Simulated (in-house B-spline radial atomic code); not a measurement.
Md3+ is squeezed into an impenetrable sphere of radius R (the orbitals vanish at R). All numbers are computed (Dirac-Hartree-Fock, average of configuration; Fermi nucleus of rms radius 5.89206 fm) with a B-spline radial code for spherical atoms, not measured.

Energies in eV above the free ion in [Rn] 5f12:

| R (bohr) | highest level (eV) | [Rn] 5f12 | [Xe] 4f14 5d10 5f12 6s2 6p5 6f1 | [Xe] 4f14 5d10 5f13 6s2 6p5 |
| --- | --- | --- | --- | --- |
| 8.95 | -42.9 | 0 | 48.21 | 23.21 |
| 6.05 | -42.9 | 0.001102 | 50.32 | 23.21 |
| 4.83 | -42.8 | 0.0507 | 54.55 | 23.27 |
| 4.15 | -42.6 | 0.4025 | 60.12 | 23.65 |
| 3.72 | -42 | 1.45 | 66.65 | 24.75 |
| 2.85 | -37.1 | 18.48 | 105.8 | 41.67 |
| 2.79 | -36.3 | 22.03 | 111.8 | 45.14 |
| 2.12 | -16.3 | 162.2 | 296.5 | 179.8 |
| 1.8 | 19.8 | 445.6 | 619.7 | 449.4 |
| 1.57 | 87.2 | 967.1 | 1181 | 943.8 |

**Question.** Does [Xe] 4f14 5d10 5f12 6s2 6p5 6f1 fall below [Rn] 5f12 under compression?

**Answer.** No, it stays above over the whole range.

**Question.** Does [Xe] 4f14 5d10 5f13 6s2 6p5 fall below [Rn] 5f12 under compression?

**Answer.** Yes, between R = 1.8 and 1.57 bohr the order changes (near 1.77 bohr by linear interpolation).

The highest level is first positive in the row R = 1.8 bohr, pushed up by confinement above the zero of the free ion's potential. Each configuration is held fixed and needn't be the lowest in the sphere.

Cost: 31 timed runs behind this needed 1 to 2 s of wall time each (median 1.3 s), on one thread (processor not recorded).
